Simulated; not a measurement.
C8H20O2Si⁺, that is SiMe2(OiPr)2 with one electron fewer, relaxed as a doublet with UKS r2SCAN-D4/def2-SVP, starting from the r2SCAN-D4/def2-SVP geometry of the neutral singlet. Force threshold 0.03 eV/Å.

Start:

```tsv
atom	x (Å)	y (Å)	z (Å)
Si1	0.346	0.897	-0.443
C2	0.027	1.508	-2.178
H3	-0.019	2.609	-2.184
H4	-0.937	1.135	-2.559
H5	0.819	1.205	-2.882
C6	1.998	1.488	0.199
H7	2.004	2.586	0.305
H8	2.824	1.209	-0.475
H9	2.210	1.055	1.189
O10	0.254	-0.772	-0.355
C11	0.466	-1.728	-1.385
C12	-0.181	-3.030	-0.944
C13	1.954	-1.887	-1.666
H14	-0.035	-1.381	-2.314
H15	0.296	-3.391	-0.019
H16	-0.081	-3.806	-1.719
H17	-1.251	-2.874	-0.739
H18	2.396	-0.939	-2.015
H19	2.480	-2.190	-0.746
H20	2.135	-2.649	-2.441
O21	-0.872	1.482	0.527
C22	-1.560	0.791	1.567
C23	-2.683	1.698	2.041
C24	-0.607	0.405	2.690
H25	-1.995	-0.137	1.145
H26	-2.266	2.626	2.463
H27	-3.292	1.202	2.813
H28	-3.336	1.970	1.198
H29	0.162	-0.292	2.320
H30	-0.110	1.303	3.094
H31	-1.148	-0.092	3.511
```

```
        step  energy (eV)  largest force component (eV/Å)  SCF passes
           1  -20569.1640                           1.001          26
           2  -20569.2668                           0.405          29
           3  -20569.2969                           0.327          29
4 (rejected)  -20569.2913                           0.571          30
           5  -20569.3096                           0.050          31
           6  -20569.3140                           0.084          29
           7  -20569.3176                           0.123          28
           8  -20569.3197                           0.075          28
           9  -20569.3212                           0.045          29
          10  -20569.3221                           0.034          29
          11  -20569.3226                           0.042          28
          12  -20569.3233                           0.038          28
          13  -20569.3238                           0.058          24
          14  -20569.3244                           0.048          27
          15  -20569.3252                           0.036          26
          16  -20569.3255                           0.022          25
```

Force components are those of the run's own axes.

End:

```
atom   x (Å)   y (Å)   z (Å)
 Si1   0.435   0.894  -0.441
  C2  -0.076   1.659  -2.078
  H3  -0.026   2.755  -2.004
  H4  -1.102   1.346  -2.322
  H5   0.623   1.303  -2.852
  C6   2.154   1.400   0.121
  H7   2.167   2.491   0.259
  H8   2.874   1.104  -0.656
  H9   2.395   0.896   1.069
 O10   0.204  -0.741  -0.400
 C11   0.449  -1.814  -1.330
 C12   0.061  -3.111  -0.656
 C13   1.891  -1.778  -1.819
 H14  -0.224  -1.632  -2.197
 H15   0.719  -3.309   0.205
 H16   0.154  -3.947  -1.363
 H17  -0.980  -3.073  -0.302
 H18   2.127  -0.839  -2.346
 H19   2.584  -1.899  -0.970
 H20   2.064  -2.603  -2.526
 O21  -0.615   1.553   0.700
 C22  -1.583   0.880   1.483
 C23  -2.638   1.858   1.932
 C24  -0.851   0.183   2.659
 H25  -2.004   0.054   0.864
 H26  -2.198   2.650   2.559
 H27  -3.406   1.337   2.521
 H28  -3.119   2.332   1.064
 H29  -0.121  -0.551   2.291
 H30  -0.349   0.945   3.274
 H31  -1.608  -0.341   3.261
```

By distances, no bond broke or formed. The bond that changes most is C22–C24, from 1.52 to 1.55 Å (atoms count from 1).

No frequencies were taken in this run, so the end may be a saddle point.

It took 65 s on 2 threads of AMD EPYC 7R13 on a shared host and a share (18 GiB) of an NVIDIA H100 80GB HBM3, peak host memory 0.96 GiB.
